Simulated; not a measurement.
Consider the redistribution: `CS[SiH2][AlH][NH2]` + `CO[SiH2]N` → `CS[SiH2][SiH2]N` + `C[O][AlH][NH2]`.

Program: an electronic-structure code. Geometries: PBE0-D4/def2-TZVP. ΔE: electronic, gas phase. CBS: MP2 limit from def2 TZ/QZ plus the TZ coupled-cluster correction, frozen cores. This one scheme is used for every species. Functionals use def2-TZVPP. B3LYP here is the variant with VWN-RPA as its local correlation; programs differ in this. Each species was taken in one conformer, which may not be the lowest.

| level | ΔE (kJ/mol) | difference from CCSD(T)/CBS |
| --- | --- | --- |
| PBE-D4 | -16.2 | -0.1 |
| B3LYP-D4 | -19.3 | -3.2 |
| r2SCAN | -18.1 | -2.0 |
| HF/def2-TZVPP | -12.3 | 3.8 |
| MP2/def2-TZVPP | -17.8 | -1.7 |
| HF/def2-QZVPP | -12.5 | 3.6 |
| MP2/def2-QZVPP | -18.7 | -2.6 |
| SCS-MP2/def2-QZVPP | -17.4 | -1.3 |
| MP2/CBS(def2) | -19.3 | -3.2 |
| CCSD/CBS(def2) | -16.6 | -0.5 |
| CCSD(T)/CBS | -16.1 | 0 |

Largest T1 diagnostic among the species: 0.012.

The D4 term adds −3.1 kJ/mol with B3LYP and −1.6 kJ/mol with PBE0; it sums over pairs of atoms, weighted by their polarisabilities, and B3LYP, whose exchange is more repulsive, gets the larger term.

CCSD(T)/CBS has its own doubt, a few kJ/mol and more with outer-core shells, so smaller differences from it don't rank the levels.

Wall-clock times of runs on species here (10 to 14 atoms): PBE-D4/def2-TZVPP single point (4 runs), 2.9 to 7 s each on 2 to 4 threads, plus one NVIDIA H100 GPU for one of the runs; PBE0-D4/def2-TZVP vibrational analysis, 3 min on 4 threads. They ran on AMD EPYC 7R13 or Arm Neoverse V2 (where recorded). Some hosts and some GPUs were shared with other jobs. The program was a development build.
